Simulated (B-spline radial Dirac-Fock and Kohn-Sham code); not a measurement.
**X-ray lines that fill the 2p1/2 vacancy in Rf⁺**

System: rutherfordium as Rf⁺, [Rn] 5f14 6d1 7s2 (predicted ground configuration).

Calculated with an atomic code on a B-spline grid, using a relativistic independent-particle model: LDA orbitals of the hole state, radiative multipoles to third order, Auger rates from the Coulomb interaction with a continuum orbital, Dirac-Fock energies.

```tsv
line	multipole	energy (eV)	rate (s⁻¹)	share (%)
L2-L3	M1	7101.3	2.97e+12	0.0250
Lη (L2-M1)	E1	21780.6	2.58e+14	2.17
L2-M3	E2	23941.7	1.64e+13	0.138
Lβ1 (L2-M4)	E1	24644.3	8.76e+15	73.8
Lγ5 (L2-N1)	E1	27703.3	7.36e+13	0.621
L2-N3	E2	28393.4	5.41e+12	0.0456
Lγ1 (L2-N4)	E1	28730.5	2.19e+15	18.4
L2-N6	E2	29257.5	1.83e+13	0.154
L2-O1	E1	29426.3	2.12e+13	0.178
Lγ6 (L2-O4)	E1	29780.5	5.04e+14	4.25
L2-P1	E1	29891.2	4.45e+12	0.0375
L2-O6	E2	29954.5	3.11e+12	0.0262
L2-P4	E1	29973.9	4.20e+12	0.0354
```

The listed lines hold 100.0 % of the radiative rate. The radiative width is 7.81 eV in the length form and 8.03 eV in the velocity form; the two differ because the transition energies are not eigenvalue differences of the potential that gave the orbitals.
